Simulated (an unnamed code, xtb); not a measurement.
One start, two levels: C2H6F2Si (intended: SMILES C[SiH2]C(F)F), torsions set: C1-Si2-C3-F4 = -120 deg, H6-C1-Si2-C3 = 180 deg.

```xyz
11

C      0.4800     0.1360     1.4838
Si     0.4059     0.5519    -0.3348
C     -0.8447    -0.5458    -1.1820
F     -0.2180    -1.2860    -2.1659
F     -1.4134    -1.3986    -0.2556
H      1.2239     0.7903     1.9829
H      0.7785    -0.9251     1.6077
H     -0.5183     0.2952     1.9406
H      1.7300     0.3408    -0.9383
H      0.0118     1.9588    -0.4983
H     -1.6358     0.0825    -1.6400
```
Charge 0, spin multiplicity 1.

With GFN2-xTB as run in xtb 6.7.1 the first stationary point (first-order saddle, 45i cm⁻¹; C1) lies 20.69 kJ/mol below the start; after following the imaginary mode down by a further 3.59 kJ/mol, the intended bonds are there; point group C1.

Question: What does PBE-D3(BJ)/def2-TZVP, restricted in the unnamed code give from the same start?

Answer: The same connectivity: the first stationary point (minimum) lies 20.06 kJ/mol below the start; the intended bonds are there; point group Cs.
Bonds (Å): C1–Si2 1.872, C1–H6 1.099, C1–H7 1.099, C1–H8 1.099, Si2–C3 1.931, Si2–H9 1.496, Si2–H10 1.496, C3–F4 1.390, C3–F5 1.390, C3–H11 1.105; angles (°): Si2–C1–H6 111.0, Si2–C1–H7 110.3, Si2–C1–H8 110.3, H6–C1–H7 108.4, H6–C1–H8 108.4, H7–C1–H8 108.3, C1–Si2–C3 108.9, C1–Si2–H9 112.5, C1–Si2–H10 112.5, C3–Si2–H9 106.8, C3–Si2–H10 106.8, H9–Si2–H10 109.0, Si2–C3–F4 109.8, Si2–C3–F5 109.8 (the first ones only).  Bonds are judged by distance (1.2 times the sum of covalent radii, 1.32 for bridging hydrogen, 1.5 where pieces are held stiffly; atoms across a flat four-ring of two O, N, S or halogen bridges, and doubly bridged s-block atoms, are not joined).
